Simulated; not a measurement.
Gas-phase electronic energies from the program, PBE0-D4/def2-TZVP geometries. CCSD(T)/CBS is the MP2 limit (def2-TZVPP, def2-QZVPP) plus CCSD(T) − MP2 in def2-TZVPP, frozen cores. DFT in def2-TZVPP. B3LYP here is the variant with VWN-RPA as its local correlation; programs differ in this. def2 core potentials past Kr. For Sn outer-core shells are correlated without core-valence functions, which leaves a few kJ/mol of doubt a bond. Each species was taken in one conformer, which may not be the lowest.

Reaction (formal exchange of groups at a B–C bond): `ClB[CH2][SnH3]` + `C1[SiH2][SiH2]1` → `ClB[SiH]1C[SiH2]1` + `[CH3][SnH3]`

| level | ΔE (kJ/mol) |
| --- | --- |
| r2SCAN-D4 | 23.9 |
| PBE | 18.5 |
| PBE0 | 25.4 |
| B3LYP | 29.0 |

Q: What does CCSD(T)/CBS give? (Estimate.)

A: The calculation gave: +31.2 kJ/mol. The listed levels differ from it by -7.3, -12.7, -5.8, -2.2 kJ/mol.

Largest T1 diagnostic among the species: 0.015.

From PBE to PBE0 (25 % exact exchange), in def2-TZVPP and without D4, ΔE moves by +6.9 kJ/mol. In def2-TZVPP, CCSD(T) changes the Hartree–Fock value by −15.7 kJ/mol (the triples alone add −3.6 kJ/mol) and MP2 changes it by −11.8 kJ/mol.

CCSD(T)/CBS has its own doubt, a few kJ/mol and more with outer-core shells, so smaller differences from it don't rank the levels.

Wall times of runs on species here (8 to 11 atoms): PBE0-D4/def2-TZVPP single point (4 runs), 0.95 to 4.8 s each; CCSD(T)/def2-TZVPP single point (4 runs), 12 s to 3.2 min each. They ran on 2 to 4 threads of AMD EPYC 7B13 or Arm Neoverse V1 (where recorded). Some hosts were shared with other jobs. The program was a development build.
